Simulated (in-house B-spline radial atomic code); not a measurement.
# The fermium ion Fm⁶⁺: [Rn] 5f8

Computed with a B-spline radial code for spherical atoms: Dirac-Kohn-Sham BP86, spherical fractional occupations, Fermi nucleus of rms radius 5.88517 fm.

Z_r = [3n² - l(l+1)]/(2<r>); Z_e = n√(-2ε); the last column is Slater's effective charge. Values are occupation-weighted means over j. An effective charge above Z reflects the relativistic contraction of the inner shells.

| shell | electrons | ε (eV) | <r> (bohr) | Z_r | Z_e | Slater |
| --- | --- | --- | --- | --- | --- | --- |
| 1s | 2 | -142240 | 0.01201 | 124.92 | 102.25 | 99.70 |
| 2s | 2 | -27518 | 0.04948 | 121.26 | 89.95 | 95.85 |
| 2p | 6 | -22761 | 0.04709 | 106.18 | 81.80 | 95.85 |
| 3s | 2 | -7192.9 | 0.1294 | 104.32 | 68.98 | 88.75 |
| 3p | 6 | -5872.4 | 0.1344 | 93.01 | 62.33 | 88.75 |
| 3d | 10 | -4619.1 | 0.1246 | 84.25 | 55.28 | 78.85 |
| 4s | 2 | -1983.2 | 0.2791 | 85.98 | 48.29 | 72.25 |
| 4p | 6 | -1545.7 | 0.3018 | 76.22 | 42.63 | 72.25 |
| 4d | 10 | -1083.5 | 0.315 | 66.67 | 35.70 | 60.85 |
| 4f | 14 | -654.31 | 0.3051 | 59.00 | 27.74 | 49.45 |
| 5s | 2 | -523.5 | 0.5664 | 66.20 | 31.01 | 42.35 |
| 5p | 6 | -380.35 | 0.6358 | 57.41 | 26.44 | 42.35 |
| 5d | 10 | -223.96 | 0.7358 | 46.89 | 20.29 | 28.85 |
| 6s | 2 | -139.15 | 1.192 | 45.29 | 19.19 | 15.45 |
| 6p | 6 | -100.93 | 1.415 | 37.45 | 16.34 | 15.45 |
| 5f | 8 | -88.117 | 0.9682 | 32.54 | 12.72 | 19.55 |

The least bound orbital is 5f7/2 at -87.07 eV, while the most diffuse is 6p3/2 (<r> = 1.478 bohr against 0.9766 bohr): energy order and size order differ.

Spin-orbit splittings of the orbital energies (j = l + 1/2 above j = l - 1/2 when positive): 2p 5848 eV, 3p 1376 eV, 3d 264.4 eV, 4p 373.8 eV, 4d 66.36 eV, 4f 18.44 eV, 5p 97.52 eV, 5d 14.67 eV, 6p 19.15 eV, 5f 2.446 eV.

For the 1s electron the small component carries 15.5 % of the norm, the zero-frequency Breit interaction raises the level by 688.3 eV, self-energy by 497 eV, and vacuum polarisation lowers it by 141.3 eV.

The run behind this needed 2.1 s of wall time on one thread (processor not recorded).
